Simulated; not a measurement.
Values are calculated unless marked as measured or tabulated.
Es II, 98 electrons, occupied as [Rn] 5f11 7p1 (not the ground configuration). Level of theory: Dirac Kohn-Sham, BLYP, spin-unpolarised, spherical densities, point nucleus; open shells fill j = l - 1/2 first (a radial shooting solver on a logarithmic mesh with Libxc functionals).

Radial electron density D(r) = 4 pi r^2 rho(r):

r (bohr)   D(r) (e/bohr)
0.0009797          34.55
0.00136            50.36
0.001903           71.83
0.002642           97.47
0.003667           125.0
0.005091           148.7
0.007067           160.6
0.009811           156.0
0.01362            142.4
0.01906            142.7
0.02646            170.7
0.03673            195.0
0.05098            176.0
0.07077            160.1
0.09825            190.1
0.1364             165.3
0.1908             124.6
0.2649             143.5
0.3678             89.48
0.5105             51.05
0.7087             44.74
0.9839             26.34
1.366              14.30
1.911              5.656
2.653              1.425
3.683             0.4425
5.113             0.2043
7.097            0.04735
9.853           0.003290

D(r) has 4 maxima, at r = 0.00759, 0.0376, 0.106, 0.259 bohr, and minima at 0.0162, 0.0664, 0.186 bohr, inside which lie 2.12, 10.80, 30.26 electrons.

Run time: the run behind this took 0.26 s on one thread (processor not recorded).
